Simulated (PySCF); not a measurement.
Ligands exchanged one at a time, Al N(CH3)2-I. Gas-phase values, no solvent. One relaxed conformer stands for each flexible species; it need not be the lowest. Strings in code marks are SMILES.

The HOMO from two functionals at the same geometries (B3LYP-D3(BJ)/def2-SVP), both in PySCF: PBE-D3(BJ)/def2-TZVP and M06-2X/def2-TZVP. 

```
species                                                                     PBE-D3(BJ)/def2-TZVP (eV)
--------------------------------------------------------------------------  -------------------------
0 of 3 N(CH3)2 replaced by I                                                                    -4.65
1 of 3 N(CH3)2 replaced by I                                                                    -4.99
2 of 3 N(CH3)2 replaced by I (`[I][Al]([I])[N](C)C` (C–N–Al–I torsion 0°))                      -5.57
3 of 3 N(CH3)2 replaced by I                                                                    -6.62
```

Question: What does M06-2X/def2-TZVP give for each?

Answer: 
- 0 of 3 N(CH3)2 replaced by I: -7.23
- 1 of 3 N(CH3)2 replaced by I: -7.56
- 2 of 3 N(CH3)2 replaced by I (`[I][Al]([I])[N](C)C` (C–N–Al–I torsion 0°)): -8.10
- 3 of 3 N(CH3)2 replaced by I: -8.89
Over these rows, drawn at random from the members with no instability flagged (it was tested for open shells, ions and some series alone), PBE minus M06-2X: mean +2.49 eV, from +2.27 eV to +2.58 eV.
